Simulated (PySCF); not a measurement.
Computed spectra and the visible range. Vertical TDDFT excitations of isolated species (PySCF; the level stands beside each; core orbitals frozen in the response), one conformer each, no solvent.

1. `CC1CSC1`
2. `C/C=C/SC`
3. `CSC1CC1`
4. `C1=CC=C2OCCC2=C1`
5. `FC1=C[C@@H](F)[C@H](Cl)C1`
6. `C=C/C(F)=C(\Cl)CF`
7. `C#C[C@@H](C)C(C)=S`

For which of them does the calculation put a singlet between 380 and 750 nm?

7.

1. (B3LYP/def2-SVPD on a GFN2-xTB geometry) 272 nm (f 0.000); 223 nm (f 0.000); 219 nm (f 0.030); 204 nm (f 0.029); 182 nm (f 0.005).
2. (CAM-B3LYP/def2-SVPD on a GFN2-xTB geometry) 232 nm (f 0.000); 213 nm (f 0.007); 209 nm (f 0.334); 204 nm (f 0.011); 186 nm (f 0.000).
3. (CAM-B3LYP/def2-SVPD on a GFN2-xTB geometry) 228 nm (f 0.001); 198 nm (f 0.033); 191 nm (f 0.012); 185 nm (f 0.029); 171 nm (f 0.006).
4. (PBE0/def2-SVPD on a GFN2-xTB geometry) 251 nm (f 0.058); 216 nm (f 0.049); 211 nm (f 0.000); 194 nm (f 0.009); 186 nm (f 0.348).
5. (PBE0/def2-SVPD on a GFN2-xTB geometry) 183 nm (f 0.046); 174 nm (f 0.005); 172 nm (f 0.035); 170 nm (f 0.118); 165 nm (f 0.011).
6. (PBE0/def2-SVPD on a GFN2-xTB geometry) 244 nm (f 0.537); 206 nm (f 0.002); 202 nm (f 0.000); 188 nm (f 0.119); 186 nm (f 0.072).
7. (PBE0/def2-SVPD on a GFN2-xTB geometry) 492 nm (f 0.000); 255 nm (f 0.001); 247 nm (f 0.027); 214 nm (f 0.254); 211 nm (f 0.044). S1 lies in the visible range (380 to 750 nm), at 492 nm, dark in the vertical dipole picture (f under 0.0005); light of that wavelength is green-blue to blue-green, and its complementary colour is orange to red; a Tamm–Dancoff triplet lies at 610 nm, without intensity as long as spin–orbit coupling is left out.

Wall time of the runs: TDDFT CAM-B3LYP/def2-SVPD (2 runs, 13 atoms), 19 to 22 s each; TDDFT B3LYP/def2-SVPD (13 atoms), 31 s; TDDFT PBE0/def2-SVPD (4 runs, 13 to 17 atoms), 29 to 52 s each. They ran on one thread of various Arm Neoverse processors (where recorded). This isn't a like-for-like benchmark. Some hosts were shared, so the times are rough.
